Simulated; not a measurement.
Values are calculated unless marked as measured or tabulated.
The astatine ion At+, configuration [Xe] 4f14 5d10 6s1 6p4 7p1 (not the ground configuration).

Level of theory: Dirac Kohn-Sham, PBE, spin-unpolarised, spherical densities, point nucleus; open shells fill j = l - 1/2 first (a radial shooting solver on a logarithmic mesh with Libxc functionals).

Energy parts (Ry):
total: -45852.7744
kinetic: 54160.8572
electron-nucleus: -116608.7962
Hartree: 17425.4711
exchange-correlation: -830.3065

Orbitals (lengths in bohr, moments of r in powers of bohr; r(max) is where P^2 peaks; r(90%) holds 90 % of the orbital's charge):
| orbital | occ. | eigenvalue (Ry) | r(90%) | <r> | <1/r> | r(max) |
|---|---|---|---|---|---|---|
| 1s1/2 | 2 | -7039.233 | 0.0281 | 0.01528 | 107.4 | 0.009289 |
| 2s1/2 | 2 | -1275.787 | 0.100 | 0.06355 | 26.72 | 0.05453 |
| 2p1/2 | 2 | -1226.659 | 0.0872 | 0.05196 | 26.64 | 0.03964 |
| 2p3/2 | 4 | -1035.505 | 0.0995 | 0.06126 | 20.80 | 0.04771 |
| 3s1/2 | 2 | -312.0586 | 0.244 | 0.1652 | 9.780 | 0.1535 |
| 3p1/2 | 2 | -289.8673 | 0.235 | 0.1559 | 9.682 | 0.1428 |
| 3p3/2 | 4 | -246.7734 | 0.259 | 0.1728 | 8.149 | 0.1590 |
| 3d3/2 | 4 | -210.7675 | 0.233 | 0.1498 | 8.051 | 0.1231 |
| 3d5/2 | 6 | -201.7095 | 0.240 | 0.1549 | 7.719 | 0.1275 |
| 4s1/2 | 2 | -74.33883 | 0.520 | 0.3630 | 4.167 | 0.3439 |
| 4p1/2 | 2 | -64.61145 | 0.527 | 0.3632 | 4.054 | 0.3409 |
| 4p3/2 | 4 | -53.84963 | 0.576 | 0.3983 | 3.526 | 0.3733 |
| 4d3/2 | 4 | -38.11895 | 0.595 | 0.4000 | 3.334 | 0.3632 |
| 4d5/2 | 6 | -36.11289 | 0.610 | 0.4110 | 3.218 | 0.3729 |
| 4f5/2 | 6 | -15.61655 | 0.653 | 0.4149 | 2.906 | 0.3254 |
| 4f7/2 | 8 | -15.13924 | 0.662 | 0.4208 | 2.862 | 0.3298 |
| 5s1/2 | 2 | -14.76420 | 1.12 | 0.7891 | 1.771 | 0.7370 |
| 5p1/2 | 2 | -11.29238 | 1.20 | 0.8345 | 1.652 | 0.7676 |
| 5p3/2 | 4 | -9.09901 | 1.32 | 0.9197 | 1.459 | 0.8420 |
| 5d3/2 | 4 | -4.16357 | 1.62 | 1.096 | 1.202 | 0.9492 |
| 5d5/2 | 6 | -3.87315 | 1.68 | 1.132 | 1.159 | 0.9768 |
| 6s1/2 | 1 | -2.39896 | 2.70 | 1.883 | 0.6910 | 1.690 |
| 6p1/2 | 2 | -1.56584 | 3.16 | 2.180 | 0.5900 | 1.912 |
| 6p3/2 | 2 | -1.28704 | 3.54 | 2.437 | 0.5211 | 2.132 |
| 7s1/2 | 0 | -0.54750 | 6.78 | 4.749 | 0.2650 | 4.279 |
| 6d3/2 | 0 | -0.45018 | 6.11 | 4.005 | 0.3150 | 3.211 |
| 6d5/2 | 0 | -0.43349 | 6.30 | 4.145 | 0.3038 | 3.335 |
| 7p1/2 | 1 | -0.38566 | 8.19 | 5.759 | 0.2163 | 5.295 |
| 7p3/2 | 0 | -0.34787 | 8.81 | 6.226 | 0.1996 | 5.748 |

The highest occupied level is 7p1/2 at -5.247 eV. The configuration is held as typed, so some empty levels lie below it. The density falls to 0.001 e/bohr^3 at r = 4.81 bohr. Summed over all electrons, <r^2> = 92.77 bohr^2, which gives a Langevin (diamagnetic) susceptibility term of -73.5 x 10^-6 cm^3/mol.

The run behind this took 0.28 s on one thread (processor not recorded).
